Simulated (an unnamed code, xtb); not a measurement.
# Redistribution: CH2ClI + CHF2I → CH2I2 + CHClF2

Species: CH2ClI `ClCI`, singlet; CHF2I (difluoroiodomethane) `FC(F)I`, singlet; CH2I2 (diiodomethane) `ICI`, singlet; CHClF2 (difluorochloromethane) `FC(F)Cl`, singlet. The partners trade Cl for I; both sit on C, so the bond types are kept.

Shapes, held fixed at every level: PBE0-D4/def2-TZVP. Programs: unnamed code, xtb 6.7.1. The zero-point and thermal change to 298 K, harmonic and unscaled (PBE0-D4/def2-TZVP), is -0.2 kJ/mol.

Q: Estimate ΔH(298 K) of this reaction.

A: The highest level, CCSD(T)/def2-TZVPP, gives ΔH(298 K) = -25.5 kJ/mol; the levels span -32.3 to +1.0. They disagree on the sign: 1 of 9 are positive. The column of differences is taken from that level and isn't an error. No measured value is set beside it here. For atoms past krypton def2 sets carry core potentials with scalar relativity. Outer-core shells of I are correlated in most correlated rows, in sets that cover them unevenly. Core time is wall time times threads, on shared x86 and Arm servers, and rough.

```json
{"level": "GFN2-xTB", "kind": "semi-empirical", "ΔH(298 K) (kJ/mol)": "+1.0", "less CCSD(T)/def2-TZVPP": "+26.5", "core time (sum over the molecules)": "–"}
{"level": "r2SCAN-D4/def2-TZVPP", "kind": "meta-GGA", "ΔH(298 K) (kJ/mol)": "-18.2", "less CCSD(T)/def2-TZVPP": "+7.3", "core time (sum over the molecules)": "28 s"}
{"level": "BHLYP-D4/def2-TZVPP", "kind": "global hybrid", "ΔH(298 K) (kJ/mol)": "-23.6", "less CCSD(T)/def2-TZVPP": "+1.9", "core time (sum over the molecules)": "20 s"}
{"level": "PBE0-D4/def2-TZVPP", "kind": "global hybrid", "ΔH(298 K) (kJ/mol)": "-20.5", "less CCSD(T)/def2-TZVPP": "+5.0", "core time (sum over the molecules)": "17 s"}
{"level": "r2SCAN0-D4/def2-TZVPP", "kind": "global hybrid", "ΔH(298 K) (kJ/mol)": "-21.6", "less CCSD(T)/def2-TZVPP": "+3.9", "core time (sum over the molecules)": "30 s"}
{"level": "wB97X-V/def2-TZVPP", "kind": "range-separated hybrid", "ΔH(298 K) (kJ/mol)": "-22.3", "less CCSD(T)/def2-TZVPP": "+3.2", "core time (sum over the molecules)": "46 s"}
{"level": "CCSD/def2-SVP", "kind": "coupled cluster or CI", "ΔH(298 K) (kJ/mol)": "-32.3", "less CCSD(T)/def2-TZVPP": "-6.8", "core time (sum over the molecules)": "–"}
{"level": "CCSD/def2-TZVPP", "kind": "coupled cluster or CI", "ΔH(298 K) (kJ/mol)": "-25.9", "less CCSD(T)/def2-TZVPP": "-0.4", "core time (sum over the molecules)": "–"}
{"level": "CCSD(T)/def2-TZVPP", "kind": "coupled cluster or CI", "ΔH(298 K) (kJ/mol)": "-25.5", "less CCSD(T)/def2-TZVPP": "0.0", "core time (sum over the molecules)": "3.2 min"}
```

Timing, on various AMD EPYC, Arm Neoverse and Intel Xeon processors (where recorded): BHLYP-D4/def2-TZVPP single point in the unnamed code (4 runs, 5 atoms), 1.6 to 3.3 s each on 2 to 4 threads; CCSD(T)/def2-SVP single point in the unnamed code (4 runs, 5 atoms), 0.8 to 3.4 s each on 2 to 4 threads; r2SCAN0-D4/def2-TZVPP single point in the unnamed code (4 runs, 5 atoms), 2.3 to 3.9 s each on 2 to 4 threads; wB97X-V/def2-TZVPP single point in the unnamed code (4 runs, 5 atoms), 3.4 to 7.5 s each on 2 to 4 threads; PBE0-D4/def2-TZVP vibrational analysis in the unnamed code (4 runs, 5 atoms), 19 to 48 s each on 2 to 4 threads. This isn't a like-for-like benchmark. Some hosts were shared, so the times are rough. The unnamed code was a development build.
